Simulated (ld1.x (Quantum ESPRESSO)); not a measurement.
## Lu ultrasoft: all-electron and pseudo phase curves

```json
{"Element": "Lu (Z = 71)", "Generator": "ld1.x (Quantum ESPRESSO) 7.5", "Type": "ultrasoft", "Functional": "PBE", "Relativity": "scalar-relativistic", "Frozen core": "[Kr] 4d10 5s2", "Valence charge": "23", "Reference configuration": "4f14 5p6 5d1 6s2 6p0", "Partial waves": "6s (bound): rcut 2.70, rcutus 3.10 bohr; 6s channel at 2.2 Ry: rcut 2.70, rcutus 3.10 bohr; 5p (bound): rcut 1.85, rcutus 2.50 bohr; 6p (bound, empty): rcut 1.85, rcutus 2.50 bohr; 5d (bound): rcut 2.25, rcutus 2.85 bohr; 5d channel at 1.25 Ry: rcut 2.25, rcutus 2.85 bohr; 4f (bound): rcut 0.60, rcutus 0.70 bohr; 4f channel at -0.25 Ry: rcut 0.60, rcutus 0.70 bohr", "Local potential": "all-electron potential smoothed inside 1.30 bohr (lloc = -2)", "Core correction": "a·sin(br)/r model core, default radius (core density twice the valence density)", "Augmentation charge": "built from norm-conserving waves at rcut, not smoothed further"}
```

The phase is arctan(r·u′/u) with u = r·R(r), unwrapped; energies in Ry, scanned from -4 to 5 Ry. A pole is an energy at which the radial function vanishes at the test radius. The pseudo phase is shifted by a multiple of π to meet the all-electron one at the reference energy, and phase errors are pseudo minus all-electron; the curves can meet again beyond the range given. Levels narrower than the energy grid can be missing from the lists of poles. n/a: not evaluated, since a narrow level or a reset projector energy made the automatic matching unsafe.

```csv
channel,radius (bohr),reference energy (Ry),"poles, all-electron","poles, pseudo",unbroken range about the reference energy with phases within 0.05 rad,phase error 1 Ry above the reference energy (rad)
s,3.34,-0.34,0.92,0.87,below 2.2,-0.012
p,3.34,-0.10,"-2.30, 2.00","-2.30, 1.29",not even at the reference energy,+0.024
d,3.34,-0.13,"0.26, 3.98","-2.25, 0.31",-2.1 to 0.6,+0.086
f,3.34,-0.71,2.65,2.65,n/a,n/a
```

The ghost test of this file was not conclusive. Its overlap operator is not positive definite in a basis up to 400 Ry (lowest eigenvalue s -0.30, p -0.25, d -2.17), so the file is unfit for use: the generalised eigenproblem breaks down once the basis is large enough, and its test numbers describe a broken file.

Phases in the s channel:

| E (Ry) | all-electron | pseudo |
| --- | --- | --- |
| -4.00 | 1.408 | 1.405 |
| -3.76 | 1.401 | 1.399 |
| -3.52 | 1.393 | 1.391 |
| -3.28 | 1.385 | 1.383 |
| -3.04 | 1.375 | 1.373 |
| -2.80 | 1.364 | 1.362 |
| -2.56 | 1.351 | 1.348 |
| -2.32 | 1.335 | 1.331 |
| -2.08 | 1.315 | 1.311 |
| -1.84 | 1.289 | 1.284 |
| -1.60 | 1.254 | 1.248 |
| -1.36 | 1.204 | 1.197 |
| -1.12 | 1.126 | 1.117 |
| -0.88 | 0.986 | 0.977 |
| -0.64 | 0.679 | 0.671 |
| -0.40 | -0.073 | -0.074 |
| -0.16 | -0.893 | -0.898 |
| 0.08 | -1.243 | -1.254 |
| 0.32 | -1.400 | -1.413 |
| 0.56 | -1.488 | -1.501 |
| 0.80 | -1.548 | -1.558 |
| 1.04 | -1.592 | -1.599 |
| 1.28 | -1.630 | -1.631 |
| 1.52 | -1.665 | -1.659 |
| 1.76 | -1.702 | -1.684 |
| 2.00 | -1.742 | -1.708 |
| 2.24 | -1.792 | -1.734 |
| 2.48 | -1.861 | -1.762 |
| 2.72 | -1.968 | -1.794 |
| 2.96 | -2.166 | -1.833 |
| 3.20 | -2.609 | -1.884 |
| 3.44 | -3.448 | -1.955 |
| 3.68 | -4.045 | -2.061 |
| 3.92 | -4.303 | -2.234 |
| 4.16 | -4.431 | -2.549 |
| 4.40 | -4.506 | -3.092 |
| 4.64 | -4.557 | -3.684 |
| 4.88 | -4.593 | -4.054 |

Run time: the run behind this took 2 s on one thread (processor not recorded).
